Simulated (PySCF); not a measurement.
Isomers of CH4S4. Isolated molecules, 0 K electronic values unless said otherwise. One relaxed conformer stands for each flexible species; it need not be the lowest. Strings in code marks are SMILES.

The numbers are results of PBE-D3(BJ)/def2-TZVP // PBE0-D3(BJ)/def2-TZVP (PySCF 2.14.0), not measurements. 

| species | S1 oscillator strength | LUMO (eV) |
|---|---|---|
| `CSSSS` | 0.017 | ? |
| `S(S)C(S)S` | 0.002 | ? |
| `C(SS)SS` | 0.004 | -1.89 |
| `SC(S)(S)S` | 0.002 | -2.15 |

**Question.** Complete the blanks.

**Answer.** 
- `CSSSS`, LUMO (eV): -2.17
- `S(S)C(S)S`, LUMO (eV): -1.97
